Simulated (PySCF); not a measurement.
Dipole moment (D) of eight silicon and germanium compounds: PBE beside ωB97X, computed with PySCF for isolated molecules in the bases named; differences from unrounded values. The eight are the first of their class met in an unordered collection, after screening for sound electronic states; none was chosen by its value, except that the dipole had to exceed 0.05 D. Each molecule has one DFT geometry for both levels.

| molecule | basis | ωB97X |
|---|---|---|
| SiH2Br2, SMILES Br[SiH2]Br | def2-TZVPD | 1.15 |
| H4O2SeSi, SMILES O([Se]O)[SiH3] | def2-TZVP | 2.30 |
| Si(Cl)2(SiH3)2 (Cl2H6Si3), SMILES Cl[Si]([SiH3])(Cl)[SiH3] | def2-TZVP | 1.72 |
| C2H7NSi2, SMILES C[Si@@H]1N=C[SiH2]1 | def2-TZVP | 1.74 |
| C2H10FNSi2, SMILES CC[SiH2][Si@@H](N)F | def2-TZVP | 2.39 |
| H₇NO₂Si₂, SMILES N[Si@H](O)O[SiH3] | def2-TZVP | 2.23 |
| C₃H₈O₂Si, SMILES OC[SiH]1COC1 | def2-TZVP | 2.33 |
| ClH5SSi2, SMILES [SiH2](Cl)S[SiH3] | def2-TZVP | 0.93 |

Task: Estimate the PBE values and say how PBE differs from ωB97X over the set. (An estimate is asked for; the answer gives what the named calculation found.)

Result: 
```
molecule                                                     PBE  difference
----------------------------------------------------------  ----  ----------
SiH2Br2, SMILES Br[SiH2]Br                                  1.00       -0.16
H4O2SeSi, SMILES O([Se]O)[SiH3]                             2.07       -0.23
Si(Cl)2(SiH3)2 (Cl2H6Si3), SMILES Cl[Si]([SiH3])(Cl)[SiH3]  1.48       -0.25
C2H7NSi2, SMILES C[Si@@H]1N=C[SiH2]1                        1.49       -0.25
C2H10FNSi2, SMILES CC[SiH2][Si@@H](N)F                      2.43        0.04
H₇NO₂Si₂, SMILES N[Si@H](O)O[SiH3]                          2.25        0.02
C₃H₈O₂Si, SMILES OC[SiH]1COC1                               2.09       -0.24
ClH5SSi2, SMILES [SiH2](Cl)S[SiH3]                          0.82       -0.11
```
PBE lies below ωB97X in 6 and above it in 2 of the eight; the mean signed difference is -0.15 and the largest -0.25 D.
